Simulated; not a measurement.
Reactions of C$_{2}$H$_{6}$GeO, SMILES `[CH3][GeH2][CH]=O`.

Gas-phase electronic energies from the program, PBE0-D4/def2-TZVP geometries. CCSD(T)/CBS is the MP2 limit (def2-TZVPP, def2-QZVPP) plus CCSD(T) − MP2 in def2-TZVPP, frozen cores. This one scheme is used for every species. Double bonds are as drawn, so ΔE can hold a change between cis and trans. Functionals use def2-TZVPP. B3LYP here is the variant with VWN-RPA as its local correlation; programs differ in this. For Ge, Se outer-core shells are correlated without core-valence functions, which leaves a few kJ/mol of doubt a bond. Scalar relativity is left out up to krypton. One conformer a species, not always the lowest. Close contacts that the SMILES don't draw, and that count in the energies: O···B 1.67 Å in `BC(O)CC`.

| reaction | B3LYP-D4 (kJ/mol) | PBE0-D4 (kJ/mol) |
| --- | --- | --- |
| `[CH3][GeH2][CH]=O` + `[CH3][ZnH]` → `O=C[CH2][ZnH]` + `[CH3][GeH3]` | -30 | -34 |
| `[CH3][GeH2][CH]=O` → `[CH2]1O[CH2][GeH2]1` | 102 | 84 |
| `[CH3][GeH2][CH]=O` + H₂ → `O=[CH][GeH3]` + CH₄ | -37 | -35 |
| `[CH3][GeH2][CH]=O` + SiH₄ → `O=[CH][GeH2][SiH3]` + CH₄ | -37 | -41 |
| `[CH3][GeH2][CH]=O` + `CCCC(C)CC` → `O=[CH][GeH3]` + `CCCC(CC)CC` | 39 | 39 |
| `[CH3][GeH2][CH]=O` + `BC(O)CC` → `[BH2][GeH2][CH]=O` + `CCC(C)O` | 34 | 39 |
| `[CH3][GeH2][CH]=O` + `CC/C=C\Cl` → `O=[CH][GeH2][Cl]` + `C/C=C\CC` | -99 | -97 |
| `[CH3][GeH2][CH]=O` → `[GeH3][CH]1CO1` | 114 | 95 |
| `[CH3][GeH2][CH]=O` + `BC` → `C[BH][GeH2][CH3]` + `C=O` | -5 | -11 |
| `[CH3][GeH2][CH]=O` + `C[Se][Al]([F])[F]` → `[CH3][GeH]([F])[CH]=O` + `C[Se][AlH][F]` | 113 | 112 |

Problem. Give the CCSD(T)/CBS values in the same order. (Estimate.)

Solution. The program gave: -28, 91, -31, -32, 40, 35, -95, 105, -11, 119 kJ/mol.

Largest T1 diagnostic: 0.016, for `O=C[CH2][ZnH]`.

Wall-clock times of runs on species here (2 to 26 atoms): PBE0-D4/def2-TZVPP single point (25 runs), 0.05 to 7.5 s each on 2 to 6 threads, plus one NVIDIA H100 GPU for 2 of the runs; CCSD(T)/def2-TZVPP single point (23 runs), 0.1 s to 6.7 min each on 2 to 6 threads, plus one NVIDIA H100 GPU for 2 of the runs. They ran on various AMD EPYC, Arm Neoverse and Intel Xeon processors (where recorded). Some hosts and some GPUs were shared with other jobs. The program was a development build.
